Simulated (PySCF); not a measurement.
NICS in isomers of C7H8.

Definitions: NICS(0) = −σiso at the ring centroid; NICS(1) = −σiso and NICS(1)zz = −σzz at ±1 Å along the ring normal z. Level: GIAO PBE0/pcSseg-1 (PySCF, non-relativistic, gas phase) on the GFN2-xTB geometries, one conformer each. Atom numbers follow the mapped SMILES.

**Question.** Order these rings by mean NICS(1)zz, lowest (most negative) first (ppm).
A. ring C2–C3–C4 in `[CH2:1]=[C:2]1[CH:3]=[C:4]1[CH:5]1[CH2:6][CH2:7]1`
B. ring C3–C4–C5 in `[CH:1]#[C:2][C@H:3]1[CH2:4][C:5]12[CH2:6][CH2:7]2`
C. ring C2–C3–C4–C5–C6–C7 in `[CH3:1][c:2]1[cH:3][cH:4][cH:5][cH:6][cH:7]1`
D. ring C3–C6–C7 in `[CH:1]1=[CH:2][C:3]2([CH:4]=[CH:5]1)[CH2:6][CH2:7]2`

**Answer.** C (-28.8), D (-21.4), B (-19.2), A (-12.5).

| SMILES | ring | NICS(0) | NICS(1) | NICS(1)zz | HOMA | rms pucker (Å) | ring atoms with four or more neighbours |
| --- | --- | --- | --- | --- | --- | --- | --- |
| Cc1ccccc1 | 6-membered carbocycle; formal bonds all aromatic | -8.6 | -11.3 | -28.8 | 1.00 | 0.00 | 0 |
| C1=CC2(C=C1)CC2 | 3-membered carbocycle; formal bonds all single | -42.0 | -6.8 | -21.4 | – | 0.00 | 3 |
| C#C[C@H]1CC12CC2 | 3-membered carbocycle; formal bonds all single | -40.5 | -6.9 | -19.2 | – | 0.00 | 3 |
| C=C1C=C1C1CC1 | 3-membered carbocycle; formal bonds 1 double, 2 single | -25.2 | -8.5 | -12.5 | 0.08 | 0.00 | 0 |

NICS(0) gives another order. The isotropic NICS(1) gives another order. HOMA uses Krygowski's 1993 parameters; it is left out where a ring has a four-coordinate atom, a triple bond, no multiple bond or a kind of bond without parameters. NICS(1) and NICS(1)zz are means over the two faces.

Cost: 4 timed runs behind this (PBE0/pcSseg-1 NMR shielding; inputs of 15 atoms) took 15 to 26 s of wall time each, on one thread of Arm Neoverse V1 or Arm Neoverse V2 (where recorded). Some hosts were shared, so the times are rough.
